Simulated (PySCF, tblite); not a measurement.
Isomers of C3H6O2Si. Calculated harmonic vibrations of the isolated species, GFN2-xTB (tblite), most abundant isotopes, no scaling. This tight-binding method is rough: wavenumbers can miss measured ones by several per cent, in bad cases by 10 to 20. Modes of hydrogen on silicon can be 10 to 20 % off. One conformer each.

Electronic energies: PBE0/pcSseg-1 single points on the GFN2-xTB geometries (PySCF, gas phase).

```csv
SMILES,"electronic energy, lowest = 0 (kJ/mol)"
C[C@H]1OC(=O)[SiH2]1,137.8
C#C[Si@H](O)OC,53.6
C=C1CO[Si@H]1O,0.0
C1=CO[SiH2]CO1,122.8
O=CC[SiH2]C=O,171.1
C=C[SiH2]C(=O)O,115.5
```

Question: How do GFN2-xTB zero-point energies change the relative energies?

Answer: 
| SMILES | ZPE (kJ/mol) | of it from modes above 1550 cm⁻¹ | electronic (kJ/mol) | with ZPE, lowest = 0 (kJ/mol) | lowest mode (cm⁻¹) | rings |
| --- | --- | --- | --- | --- | --- | --- |
| C=C1CO[Si@H]1O | 222.3 | 118.6 | 0.0 | 0.0 | 116 | 1 |
| C#C[Si@H](O)OC | 214.7 | 122.2 | 53.6 | 46.1 | 73 | 0 |
| C=C[SiH2]C(=O)O | 209.7 | 122.5 | 115.5 | 103.0 | 15i | 0 |
| C1=CO[SiH2]CO1 | 220.0 | 110.3 | 122.8 | 120.6 | 126 | 1 |
| C[C@H]1OC(=O)[SiH2]1 | 217.6 | 110.4 | 137.8 | 133.1 | 94 | 1 |
| O=CC[SiH2]C=O | 206.5 | 116.8 | 171.1 | 155.3 | 51 | 0 |

The zero-point energies span 15.8 kJ/mol, from `O=CC[SiH2]C=O` to `C=C1CO[Si@H]1O`. Slightly imaginary modes are left out of the zero-point energy: `C=C[SiH2]C(=O)O` 15.2i cm⁻¹. The order is unchanged.

Question: And how do the electronic energies of GFN2-xTB itself compare?

Answer: `C=C1CO[Si@H]1O` 0.0; `C#C[Si@H](O)OC` 41.9; `C=C[SiH2]C(=O)O` 212.4; `C1=CO[SiH2]CO1` 27.4; `C[C@H]1OC(=O)[SiH2]1` 167.2; `O=CC[SiH2]C=O` 271.1 kJ/mol, lowest = 0. Against the energies above, taken from the same isomer `C=C1CO[Si@H]1O`, the largest difference is 100.0 kJ/mol.

Question: What do entropy and thermal enthalpy add at 298.15 K and 1 bar (rigid rotor, harmonic oscillator, one conformer each)?

Answer: 
```
              SMILES  point group  symmetry number  S (J/(mol K))  H − H(0) (kJ/mol)  ZPE + H − H(0) − TS (kJ/mol)
      C=C1CO[Si@H]1O           C1                1          343.2              21.18                         141.1
      C#C[Si@H](O)OC           C1                1          384.0              26.07                         126.3
      C1=CO[SiH2]CO1           C1                1          328.2              19.14                         141.3
C[C@H]1OC(=O)[SiH2]1           C1                1          341.6              20.99                         136.7
       O=CC[SiH2]C=O           C1                1          378.2              24.37                         118.1
```

Not tabulated: `C=C[SiH2]C(=O)O` (lowest mode only 15i cm⁻¹).

Wall time of the runs with 12 atoms in the input: PBE0/pcSseg-1 NMR shielding in PySCF (6 runs), 14 to 32 s each. They ran on one thread of Arm Neoverse N1 or Arm Neoverse V1. The times give a sense of scale. The hosts were shared with other jobs.
